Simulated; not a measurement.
Cl$_{4}$Zr, charge -1, doublet, at a GFN2-xTB geometry (such geometries of metal compounds can be far from the true shape) (the multiplicity is a formal guess) (all electrons, no relativity) (a gas-phase anion, which may not be bound at this level); HF/3-21G run with an electronic-structure code.

A correct input:

Here is a job for the program.
Input:
```yaml
crystal:
  periodic: [false, false, false]
  atoms:
    - {symbol: Zr, position_ang: [0.00000000, 0.00000000, 0.00000000]}
    - {symbol: Cl, position_ang: [1.86352882, -0.58540177, -1.27374508]}
    - {symbol: Cl, position_ang: [0.66962024, 0.48253642, 2.18096969]}
    - {symbol: Cl, position_ang: [-1.02067932, 1.87758363, -0.93314247]}
    - {symbol: Cl, position_ang: [-1.51246974, -1.77471829, 0.02591786]}
basis:
  gaussian:
    orbitals: 3-21G.json
hamiltonian:
  xc: hf
total_charge: -1
magnetization: {spin_polarized: true, initial_magnetization: 1}
```
The basis file holds 3-21G in the JSON format of the Basis Set Exchange.

It converges to -5351.80289 Eh.

Edit:
```diff
   xc: hf
-total_charge: -1
 magnetization: {spin_polarized: true, initial_magnetization: 1}
```

### Question
What happens when this is run?

### Answer
The charge line was left out, so the charge is taken as 0. The program stops before any SCF cycle: `Error: a molecule whose nuclei and cores have a total charge of 108 cannot have a net charge of 0 together with 1 unpaired electrons`.

Edit:
```diff
 total_charge: -1
-magnetization: {spin_polarized: true, initial_magnetization: 1}
```

### Question
Predict the outcome of the edited job.

### Answer
The magnetization block was left out for an open shell. The run ends without an error, but with the result of another method (restricted open-shell): -5351.80230 Eh against -5351.80289 Eh for the correct input (0.369 kcal/mol).

Edit:
```diff
 crystal:
-  periodic: [false, false, false]
   atoms:
```

### Question
What does the program do after this edit?

### Answer
periodic was left out. The program stops before any SCF cycle: `Error: YAML parse error: error: line 2 column 3: crystal: missing field 'lattice' (a structure is typed as 'lattice' and 'atoms', a molecule's as 'atoms' in Å alone, or read from a run's directory, 'checkpoint')`.
